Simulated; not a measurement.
Values are calculated unless marked as measured or tabulated.
All-electron atom: S in [Ne] 3s1 3p4 4s1 (not the ground configuration).

Code: a radial shooting solver on a logarithmic mesh with Libxc functionals. Model: scalar-relativistic Kohn-Sham, r2SCAN, spin-polarised, spherical densities, finite nucleus; open shells are filled with parallel spins first; meta-GGA in the generalised Kohn-Sham scheme; Fermi nuclear charge, rms radius 3.2611 fm.

Energy parts (eV):
| part | energy |
|---|---|
| total | -10846.137 |
| kinetic | 10888.538 |
| electron-nucleus | -25759.802 |
| Hartree | 4717.652 |
| exchange-correlation | -692.525 |

Orbitals (lengths in bohr, moments of r in powers of bohr; r(max) is where P^2 peaks):
| orbital | occ. | eigenvalue (eV) | r(max) |
|---|---|---|---|
| 1s up | 1 | -2427.444 | 0.06331 |
| 1s down | 1 | -2426.731 | 0.06331 |
| 2s up | 1 | -224.3281 | 0.3873 |
| 2s down | 1 | -223.8266 | 0.3879 |
| 2p up | 3 | -167.2024 | 0.3259 |
| 2p down | 3 | -166.3804 | 0.3265 |
| 3s up | 1 | -25.6908 | 1.384 |
| 3s down | 0 | -19.9810 | 1.402 |
| 3p up | 3 | -14.0229 | 1.527 |
| 3p down | 1 | -9.4314 | 1.590 |
| 4s up | 1 | -2.3289 | 4.811 |
| 4p up | 0 | -0.9292 | 6.248 |
| 3d up | 0 | -0.4671 | 2.394 |

The highest occupied level is 4s up at -2.329 eV. The configuration is held as typed, so some empty levels lie below it. The electron density at the nucleus is 2944 e/bohr^3 (large components only). Summed over all electrons, <r^2> = 57.64 bohr^2, which gives a Langevin (diamagnetic) susceptibility term of -45.7 x 10^-6 cm^3/mol. The spin density at the nucleus is 12.02 e/bohr^3 (1s -0.06, 2s 0.53, 3s 10.78, 4s 0.77). The density falls to 0.001 e/bohr^3 at r = 4.61 bohr.

Timing: the run behind this took 0.28 s of wall time on one thread (processor not recorded).
